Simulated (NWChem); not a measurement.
System: CH₅AlF₂O; SMILES of its parts O.[CH3][Al]([F])[F]

Here is an NWChem input.

```
start job
memory heap 200 mb stack 900 mb global 1100 mb
geometry units angstroms noautosym nocenter noautoz
  Al    -0.000828    -0.161628     0.136986
  F      1.403066     0.589861     0.692380
  F     -1.414607     0.581120     0.678895
  C      0.007092    -2.048600    -0.292499
  H      0.903123    -2.335874    -0.865893
  H     -0.877888    -2.339789    -0.880898
  H      0.000652    -2.659078     0.625538
  O      0.003446     0.967489    -1.507486
  H     -0.774973     1.537658    -1.403309
  H      0.776779     1.543133    -1.395665
end
basis spherical
  * library def2-svp
end
dft
  xc b3lyp
  iterations 150
  mulliken
end
task dft energy
esp
  recalculate
  probe 0.07
  range 0.3
  factor 1.0
  spacing 0.02
end
task esp
```

Structure relaxed at the PBE0/def2-SVP level. B3LYP is NWChem's, with the RPA form of VWN correlation.

Atomic charges in e: unrestrained fits to the electrostatic potential beside Mulliken populations; buried atoms are poorly determined by the fit.

Atoms are numbered as in the input.

**Question.** Predict the main results of this run. (B3LYP/def2-SVP.) Quantities: ESP Al1; Mulliken Al1; ESP F2; Mulliken F2; ESP F3; Mulliken F3; ESP C4; Mulliken C4; ESP O8; Mulliken O8; relative RMS misfit of the potential (%).

**Answer.** 
```
Item                                      Value
----------------------------------------  -----
ESP Al1                                    1.10
Mulliken Al1                               0.88
ESP F2                                    -0.51
Mulliken F2                               -0.43
ESP F3                                    -0.51
Mulliken F3                               -0.43
ESP C4                                    -0.56
Mulliken C4                               -0.35
ESP O8                                    -0.66
Mulliken O8                               -0.21
relative RMS misfit of the potential (%)     13
```
